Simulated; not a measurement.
Reactions of CH₃F₂Ga (`[CH3][Ga]([F])[F]`).

Calculated with an electronic-structure code (gas phase, PBE0-D4/def2-TZVP geometries, no zero-point term in ΔE). CCSD(T)/CBS adds triple-zeta CCSD(T) − MP2 to the extrapolated MP2 energy (def2 sets, frozen cores). This one scheme is used for every species, atoms too. Functionals use def2-TZVPP. Open shells (•) are unrestricted, without spin–orbit coupling. Spin–orbit coupling would lower the free atoms: a little for C, F; clearly for Ga. Elements past krypton have def2 core potentials. Bonds to Ag, Ga, Ge, I, Sn are less sure, by a few kJ/mol each and by 10 to 20 or more in all where they break to atoms, as the def2 sets lack core-valence functions. Scalar relativity is left out up to krypton. Each species was taken in one conformer, which may not be the lowest.

```tsv
reaction	ωB97M-V (kJ/mol)
`[CH3][Ga]([F])[F]` + `[Ag][I]` → `[CH3][Ga]([F])[I]` + `[F][Ag]`	134
`[CH3][Ga]([F])[F]` + `C[S][Ge][SH]` → `C[S][Ge][S]C` + `[F][GaH][F]`	55
`[CH3][Ga]([F])[F]` + CH₃NH₂ → `C[NH][Ga]([F])[F]` + CH₄	-32
`[CH3][Ga]([F])[F]` + NH₃ → `[NH2][Ga]([F])[F]` + CH₄	-32
`[CH3][Ga]([F])[F]` + `CCCCO` → `[CH3][Ga]([CH3])[F]` + `OCCCF`	127
`[CH3][Ga]([F])[F]` → `F[CH2][GaH][F]`	207
`[CH3][Ga]([F])[F]` → C• + 2 F• + Ga• + 3 H•	2512
`[CH3][Ga]([F])[F]` + ethanol → `CC[O][Ga]([CH3])[F]` + H–F	30
`[CH3][Ga]([F])[F]` → `[CH3]`• + `[F][Ga][F]`•	343
`[CH3][Ga]([F])[F]` + `[NH2][SnH3]` → `[F][GaH][F]` + `C[NH][SnH3]`	89
```

(1) Give the CCSD(T)/CBS values in the same order. (Estimate.)

Largest T1 diagnostic: 0.023, for `[F][Ag]`.

## Answers

(1) The program gave: 137, 57, -36, -33, 131, 217, 2534, 20, 359, 93 kJ/mol.

Wall times of runs on species here (2 to 15 atoms): PBE0-D4/def2-TZVPP single point (23 runs), 0.15 to 5.5 s each on 2 to 4 threads, plus one NVIDIA H100 GPU for 2 of the runs; PBE0-D4/def2-TZVP vibrational analysis (20 runs), 1.2 s to 3.7 min each on 2 to 4 threads, plus one NVIDIA H100 GPU for one of the runs. They ran on various AMD EPYC, Arm Neoverse and Intel Xeon processors (where recorded). Some hosts and some GPUs were shared, so the times are rough. The program was a development build.
